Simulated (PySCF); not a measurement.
An unknown is described by computed data only.

Formula: C2H8F2GeSi.

| Quantity | Value |
| --- | --- |
| UV, strongest line | among the 10 lowest singlet transitions: S5 at 8.37 eV (148 nm, f = 0.232) [TDDFT CAM-B3LYP/def2-SVPD] |
| Triplet | lowest triplet excitation (Tamm–Dancoff): 7.36 eV [TDA CAM-B3LYP/def2-SVPD] |
| Dipole | 2.42 D [CAM-B3LYP/def2-SVPD] |
| Rotational structure | rotational constants A, B, C: 3.459, 0.747, 0.693 GHz [PBE0-D3(BJ)/def2-SVP] |
| XPS | Si2p3/2 106.9, C1s 290.3, C1s 294.8, F1s 693.0 (×2), Si1s 1846.6 eV [ΔSCF SCAN, pcX-2 on the ionised atom, pcseg-1 elsewhere, spin-free X2C, 2p3/2 from a spin–orbit splitting computed afterwards within the 2p shell] |
| 13C NMR | chemical shifts (computed TMS as zero) by class: 125.8 (1 C), -11.9 (1 C) ppm [GIAO KT3/pcSseg-2] |
| Polarisability | 84.4 au [CAM-B3LYP/def2-SVPD] |
| 1H NMR | chemical shifts (computed TMS as zero) by class: 6.47 (1 H), 4.15 (2 H), 3.88 (3 H), 0.20 (2 H) ppm [GIAO KT3/pcSseg-2] |

The electronic properties come from PySCF, for the isolated species, density fitting. Levels stand in brackets. One conformer (not necessarily the lowest) at the PBE0-D3(BJ)/def2-SVP geometry, without solvent, vibrations or thermal averaging. Relativistic effects, spin–orbit coupling among them, are left out (core-ionisation runs apart) although an element past zinc is present. Each NMR value is the plain mean over a class of atoms that symmetry, rotation or inversion makes alike.

Task: Propose a structure and show how it fits.

Result: Numbering: `[F:1][CH:2]([F:3])[SiH2:4][CH2:5][GeH3:6]`. 2 carbons fall into 2 classes; from least to most shielded: CHF2 carbon [C2] (125.8 ppm), sp3 carbon bound to silicon [C5] (-11.9 ppm). Hydrogen classes from least to most shielded: 1 H on a CHF2 carbon, C2 (6.47 ppm), 2 H on an SiH2 silicon, Si4 (4.15 ppm), 3 H on a germanium bonded to C and 3 H, Ge6 (3.88 ppm), 2 H on an sp3 carbon bound to silicon, C5 (0.20 ppm). The core levels belong to: Si2p3/2 106.9 eV, SiH2 silicon [Si4]; C1s 290.3 eV, sp3 carbon bound to silicon [C5]; C1s 294.8 eV, CHF2 carbon [C2]; F1s 693.0 eV, fluorine of a CF2 group [F1/F3]; Si1s 1846.6 eV, SiH2 silicon [Si4]. One atom of each topological class was ionised and stands for its class. No core level of Ge was computed. The optimised geometry has point group C1 and is an asymmetric top. Structure: `FC([SiH2][CH2][GeH3])F`. The assignments are read from this structure; whether some other isomer fits the data as well wasn't checked. NMR values of atoms bound to Ge lack the spin–orbit term that these neighbours bring.

The values belong to the conformer `[F:1][CH:2]([F:3])[SiH2:4][CH2:5][GeH3:6]`: F1–C2–Si4–C5 -171°, C2–Si4–C5–Ge6 -60°.

Time and hardware: 4 timed runs behind this (inputs of 14 atoms) took 78 s to 8.7 min of wall time each, on one thread of Arm Neoverse N1. Among them: KT3/pcSseg-2 NMR shielding, 2.6 min; PBE0-D3(BJ)/def2-SVP geometry optimisation, 2.7 min; TDDFT CAM-B3LYP/def2-SVPD, 8.7 min. The times give a sense of scale, and aren't a controlled comparison. The hosts were shared, so the times are rough.
